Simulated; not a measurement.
# Energy profile

The step: C₃H₁₀Si (C[SiH](C)C) + HCl → C₂H₇ClSi (C[SiH](C)Cl) + CH₄; bonds formed: Si1–Cl7, C2–H6; bonds broken: Si1–C2, H6–Cl7 (atoms numbered as in the saddle structure below).

Si1  (-0.273, 0.144, -0.562)
C2  (-0.654, 0.305, 1.599)
C3  (-0.320, -1.730, -0.401)
C4  (1.458, 0.586, -1.061)
H5  (-1.468, 0.473, -1.358)
H6  (-0.596, 1.262, 0.844)
Cl7  (-0.507, 2.771, -0.159)
H8  (-0.793, 1.063, 2.378)
H9  (-1.542, -0.322, 1.576)
H10  (0.248, -0.254, 1.839)
H11  (0.473, -2.139, 0.229)
H12  (-1.281, -2.111, -0.050)
H13  (-0.167, -2.121, -1.414)
H14  (1.998, -0.299, -1.407)
H15  (1.433, 1.349, -1.838)
H16  (1.992, 1.024, -0.214)
(Å)

Electronic energies by CCSD(T) at an estimated basis limit (MP2 extrapolated from triple and quadruple zeta, plus CCSD(T) − MP2 in triple zeta), on PBE0-D4/def2-TZVP structures; C₃H₁₁ClSi, singlet; no counterpoise correction. Basis: def2-TZVPP and def2-QZVPP; cores frozen in the correlated methods. Extrapolation: Hartree–Fock as exp(−7.88 √X), correlation as X^−2.97.

**Question.** Give the profile in eV, counted from the separated reactants. (To be estimated.)

**Answer.** Computed:
| point | eV |
| --- | --- |
| separated: C₃H₁₀Si (linked as [CH3][SiH]([CH3])[CH3]; Si1, C2, C3, C4, H5, H8, H9, H10, H11, H12, H13, H14, H15, H16; singlet) + HCl (H6, Cl7; singlet) | 0.000 |
| start structure | -0.108 |
| saddle | 1.659 |
| end structure | -1.256 |
| separated: C₂H₇ClSi (linked as [CH3][SiH]([CH3])[Cl]; Si1, C3, C4, H5, Cl7, H11, H12, H13, H14, H15, H16; singlet) + CH₄ (C2, H6, H8, H9, H10; singlet) | -1.195 |

T1 diagnostic: at most 0.011.

For scale, one of the runs: CCSD(T)/def2-TZVPP, 331 basis functions, launched by `dft run in.yaml --threads 8 --pin off --events-out ev --progress --plain --max-ram 19148MiB`. Hardware: 8 CPU threads of an Intel Xeon, shared host. Wall time 6.1 min; peak host memory 14 GiB.
